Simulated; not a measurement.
`[F][Ge]([F])([SiH3])[Cl]` + `C#CBO` → `C#[C][Ge]([F])([F])[Cl]` + `OB[SiH3]`  (redistribution)

Gas-phase electronic energies from the program, PBE0-D4/def2-TZVP geometries. CCSD(T)/CBS is the MP2 limit (def2-TZVPP, def2-QZVPP) plus CCSD(T) − MP2 in def2-TZVPP, frozen cores. Functionals use def2-TZVPP. For Ge outer-core shells are correlated without core-valence functions, which leaves a few kJ/mol of doubt a bond. Scalar relativity is left out up to krypton. One conformer a species, not always the lowest.

`[F][Ge]([F])([SiH3])[Cl]`:

Z-matrix (Å, degrees):
```
Ge
F 1 1.725
Si 1 2.383 2 112.3
F 1 1.724 2 103.8 3 121.5
Cl 1 2.130 2 106.2 3 -126.7
H 3 1.481 1 106.9 2 178.4
H 3 1.481 1 106.9 2 -62.1
H 3 1.481 1 107.6 2 58.2
```

`C#CBO`:

```xyz
7

C     0.935   -1.299    0.862
C     0.162   -0.546    0.323
B    -0.827    0.401   -0.357
O    -0.420    1.560   -0.917
H     1.614   -1.967    1.340
H    -1.992    0.145   -0.416
H     0.528    1.706   -0.835
```

`C#[C][Ge]([F])([F])[Cl]`:

```xyz
7

C     0.433   -0.231   -2.005
C     0.205   -0.113   -0.830
Ge   -0.170    0.085    0.987
F     1.152    0.810    1.791
F    -0.369   -1.445    1.723
Cl   -1.889    1.232    1.380
H     0.639   -0.338   -3.046
```

`OB[SiH3]`:

Cartesian coordinates in Å:
```
O 1.231 0.046 -1.358
B 0.785 -0.325 -0.138
Si -1.045 0.289 0.481
H 2.108 -0.292 -1.567
H 1.485 -1.017 0.559
H -0.910 1.063 1.750
H -1.894 -0.899 0.786
H -1.759 1.135 -0.512
```

```json
{"species": "`[F][Ge]([F])([SiH3])[Cl]`", "B2PLYP energy (Eh)": "-3027.70929"}
{"species": "`C#CBO`", "B2PLYP energy (Eh)": "-178.00989"}
{"species": "`C#[C][Ge]([F])([F])[Cl]`", "B2PLYP energy (Eh)": "-2813.23859"}
{"species": "`OB[SiH3]`", "B2PLYP energy (Eh)": "-392.44544"}
```

**Question.** Work out ΔE.

**Answer.** ΔE = (-2813.23859) + (-392.44544) − (-3027.70929) − (-178.00989) = 0.03515 Eh = +0.96 eV. CCSD(T)/CBS gives +0.92 eV.

Largest T1 diagnostic among the species: 0.015.

From BLYP to BHLYP (50 % exact exchange), in def2-TZVPP and without D4, ΔE moves by −0.10 eV. At CCSD(T), def2-SVP lies −0.13 eV from the extrapolated value and def2-TZVPP −0.11 eV.

Wall-clock times of runs on species here (7 to 8 atoms): PBE0-D4/def2-TZVPP single point (4 runs), 1.7 to 3.4 s each; CCSD(T)/def2-SVP single point (4 runs), 1.1 to 8.5 s each; MP2/def2-QZVPP single point (4 runs), 11 to 20 s each; PBE0-D4/def2-TZVP relaxation (4 runs), 14 to 30 s each; PBE0-D4/def2-TZVP vibrational analysis (4 runs), 57 s to 2.2 min each; CCSD(T)/def2-TZVPP single point (4 runs), 23 s to 3.3 min each. They ran on 2 to 4 threads of Arm Neoverse V1 or Arm Neoverse V2. The hosts were shared, and the program was a development build.
